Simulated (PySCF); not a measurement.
Se(Et)(GeH3) (C2H8GeSe), SMILES CC[Se][GeH3].

Geometry optimised at PBE0-D3(BJ)/def2-SVP. The structure was generated by enumeration, and PubChem lists no compound with its InChIKey, so it may never have been made. Other conformers were not sampled.

Two levels are set side by side: TDDFT-PBE/def2-SVPD (PySCF) and TDDFT-CAM-B3LYP/def2-SVPD (PySCF). Vertical, same geometry. The lowest singlet is HOMO→LUMO 100 % with PBE and HOMO→LUMO 82 % with the other functional; states are paired by order. Differences are taken from unrounded values.

```json
[
 {"quantity": "lowest singlet excitation (eV)", "TDDFT-CAM-B3LYP": "4.73", "TDDFT-PBE": "4.32", "TDDFT-PBE minus TDDFT-CAM-B3LYP": "-0.42"},
 {"quantity": "lowest triplet excitation (TDA) (eV)", "TDDFT-CAM-B3LYP": "4.34", "TDDFT-PBE": "3.96", "TDDFT-PBE minus TDDFT-CAM-B3LYP": "-0.38"},
 {"quantity": "first bright state (f over 0.05) (eV)", "TDDFT-CAM-B3LYP": "6.96", "TDDFT-PBE": "6.23", "TDDFT-PBE minus TDDFT-CAM-B3LYP": "-0.73"},
 {"quantity": "its oscillator strength", "TDDFT-CAM-B3LYP": "0.11", "TDDFT-PBE": "0.06", "TDDFT-PBE minus TDDFT-CAM-B3LYP": "-0.05"}
]
```

A lower first singlet is the usual sign of a functional without exact exchange. Differences between two approximate levels are no errors against the true value.

Rough cost on one machine, each run with all the roots and properties that it gave: TDDFT-CAM-B3LYP against TDDFT-PBE about 7 times.
